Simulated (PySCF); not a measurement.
One ligand changed at a time: L-Ag-X. All species are isolated molecules in the gas phase. One relaxed conformer stands for each flexible species; it need not be the lowest. Multiplicities are imposed; where one is given, others were not computed. In the def2 sets, heavy atoms carry core potentials. All members: neutral, multiplicity 1. Level: B3LYP-D3(BJ)/def2-TZVP // r2SCAN-D4/def2-SVP (PySCF), beside PBE-D3(BJ)/def2-TZVP // r2SCAN-D4/def2-SVP (PySCF) at the same geometries. B3LYP has the VWN-RPA correlation part, as in Gaussian.  Orbital energies are measured against the vacuum level.

```csv
species,"HOMO, PBE (eV)","HOMO, B3LYP-D3(BJ) (eV)"
[Ag(CO)(CN)],-7.11,withheld
[Ag(C2H4)(CN)],-6.64,-7.81
[Ag(CNH)(CN)],-6.52,-7.68
[Ag(NH3)(F)],-5.58,-6.77
[Ag(CNH)(H)],-5.23,-6.05
[Ag(NH3)(H)],-4.92,-5.77
[Ag(NH3)(CH3)],-4.59,-5.37
```

Question: Fit y = a + b·x, y being the HOMO at the first level, to the 6 complete rows by least squares, with x = the PBE value in eV. Give a, b and the rms residual, and predict the withheld value.

Answer: Means of the 6 rows: x̄ = -5.58, ȳ = -6.575 eV. Σ(x − x̄)² = 3.5454 and Σ(x − x̄)(y − ȳ) = 4.2558, so b = 1.200 and a = ȳ − b·x̄ = 0.121 eV. The rms residual is 0.093 eV. At x = -7.11 the line gives -8.41 eV, outside the range of the fitted rows. The run for [Ag(CO)(CN)] gave -8.28 eV, so the line is off by 0.13 eV, within twice the rms residual.

Codes: PySCF.
